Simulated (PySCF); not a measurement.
Species: Nb(C5H4Me)2I2, C12H14I2Nb (doublet state).
Cartesian coordinates in Å at the PBE0-D3(BJ)/def2-SVP level; atoms count from 1:
```
atom  x, y, z in Å
Nb1    0.0159   -0.0048    0.0004
C2     0.3524    0.3474    2.3994
C3     1.6688    0.4661    3.0873
C4    -0.4544    1.4075    1.8817
C5    -1.6744    0.8562    1.4288
C6    -1.6336   -0.5507    1.6515
C7    -0.3977   -0.8526    2.2580
H8     2.3247   -0.3748    2.8191
H9     1.5175    0.4535    4.1790
H10    2.1789    1.3978    2.8134
H11   -0.1698    2.4576    1.8506
H12   -2.5069    1.4124    1.0029
H13   -2.4202   -1.2681    1.4252
H14   -0.0591   -1.8421    2.5556
C15    0.1974   -0.4214   -2.4026
C16    1.4260   -0.8626   -3.1214
C17   -0.8368   -1.2490   -1.8650
C18   -1.8694   -0.4127   -1.3839
C19   -1.4849    0.9408   -1.6117
C20   -0.2281    0.9273   -2.2486
H21    2.2781   -0.2150   -2.8695
H22    1.2568   -0.8072   -4.2092
H23    1.6910   -1.8943   -2.8595
H24   -0.8224   -2.3370   -1.8356
H25   -2.8037   -0.7459   -0.9368
H26   -2.0645    1.8298   -1.3705
H27    0.3395    1.8030   -2.5538
I28    2.2657    1.6842   -0.2346
I29    1.7936   -2.1874    0.1804
```

Level of theory: PBE0-D3(BJ)/def2-SVP geometry optimisation, gas phase, def2 core potentials past Kr in PySCF.

**Question.** Which atoms are bound to Nb1, and at what distances?

**Answer.** 12 atoms: C18 2.374 Å, C5 2.375 Å, C6 2.397 Å, C19 2.397 Å, C4 2.399 Å, C17 2.399 Å, C15 2.446 Å, C20 2.447 Å, C7 2.447 Å, C2 2.448 Å, I29 2.821 Å, I28 2.823 Å. The nearest atom not counted as bound is H25, at 3.06 Å (others tie with it).

**Question.** List the angles at Nb1, the widest 15.

**Answer.** 
| angle | degrees | distance of the outer atoms (Å) |
| --- | --- | --- |
| C2–Nb1–C15 | 167.8 | 4.87 |
| C7–Nb1–C20 | 164.4 | 4.85 |
| C2–Nb1–C17 | 152.3 | 4.71 |
| C4–Nb1–C15 | 152.3 | 4.70 |
| C7–Nb1–C15 | 149.3 | 4.72 |
| C2–Nb1–C20 | 149.3 | 4.72 |
| C4–Nb1–C17 | 147.7 | 4.61 |
| C19–Nb1–I29 | 138.0 | 4.87 |
| C6–Nb1–I28 | 137.9 | 4.87 |
| C5–Nb1–C15 | 134.9 | 4.45 |
| C2–Nb1–C18 | 134.9 | 4.45 |
| C5–Nb1–I29 | 133.7 | 4.78 |
| C6–Nb1–C15 | 133.6 | 4.45 |
| C2–Nb1–C19 | 133.5 | 4.45 |
| C18–Nb1–I28 | 133.4 | 4.78 |

**Question.** Describe the arrangement about Nb1 in numbers.

**Answer.** Angles from 33.8° to 167.8°. Some of the bound atoms are bonded to each other. The Nb–C distances aren't all alike: 2.374 to 2.448 Å. Differences among atoms that C2 makes equivalent are scatter left by the optimiser.

**Question.** What are the other bond lengths?

**Answer.** C2–C3, C15–C16 1.490 Å; C2–C4 and 3 like bonds 1.426 Å; C4–C5 and 3 like bonds 1.411 Å; C5–C6, C18–C19 1.425 Å. (A selection.)

**Question.** Give some angles away from the centre.

**Answer.** Nb1–C2–C3 125.8°, Nb1–C2–C4 71.0°, Nb1–C2–C7 73.1°, C3–C2–C4 127.4°, C3–C2–C7 125.4°, C4–C2–C7 107.0°, Nb1–C4–C2 74.7°, Nb1–C4–C5 71.8°, C2–C4–C5 108.3°, Nb1–C5–C4 73.7°.

**Question.** What are the rotational constants (commonest isotopes, rigid rotor)?

**Answer.** A = 299.5, B = 267.4, C = 253.4 MHz: an asymmetric top.

Point group: C2 (tolerance 0.08 Å). Charge 0, doublet. ⟨S²⟩ = 0.758 (exact for a doublet: 0.75). No PBE0-D3(BJ)/def2-SVP frequencies stand behind this structure, so it isn't proved a minimum.

The PBE0-D3(BJ)/def2-SVP geometry optimisation behind this (29 atoms in its input) needed 85 min on one thread of Arm Neoverse V1, with a peak memory of 2.1 GiB. The host was shared, so the time is rough.
